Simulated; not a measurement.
Reactions of `O[SiH2]O[SiH](Cl)Cl`.

Isolated molecules relaxed with PBE0-D4/def2-TZVP; ΔE leaves out vibrations. CBS: MP2 limit from def2 TZ/QZ plus the TZ coupled-cluster correction, frozen cores. This one scheme is used for every species. DFT in def2-TZVPP. One conformer a species, not always the lowest.

```csv
reaction,B2PLYP (kJ/mol),ωB97M-V (kJ/mol),CCSD/CBS(def2) (kJ/mol),CCSD(T)/CBS(def2) (kJ/mol)
`O[SiH2]O[SiH](Cl)Cl` + CH₃NH₂ → `NC[SiH](Cl)Cl` + `O[SiH2]O`,130,125,131,128
`O[SiH2]O[SiH](Cl)Cl` + `C[SiH](O)[SiH2]O` → `O[SiH2][SiH](Cl)Cl` + `C[SiH](O)O[SiH2]O`,-15,-15,-15,-15
`O[SiH2]O[SiH](Cl)Cl` + `F[Si]([SiH3])(Cl)Cl` → `O[SiH2][Si](F)(Cl)Cl` + `[SiH3]O[SiH](Cl)Cl`,35,38,36,37
`O[SiH2]O[SiH](Cl)Cl` + `C=C[SiH2]S` → `C=C[SiH2]S[SiH](Cl)Cl` + `O[SiH2]O`,65,56,62,56
`O[SiH2]O[SiH](Cl)Cl` + H₂ → `O[SiH3]` + `O[SiH](Cl)Cl`,107,111,111,114
```

Largest T1 diagnostic: 0.012, for `C[SiH](O)[SiH2]O`.

Wall times of runs on species here: PBE0-D4/def2-TZVP vibrational analysis (9 runs), 0.15 s to 3.6 min each. They ran on 2 to 4 threads of AMD EPYC 7R13 or Arm Neoverse V1 (where recorded). Some shared hosts; development build.
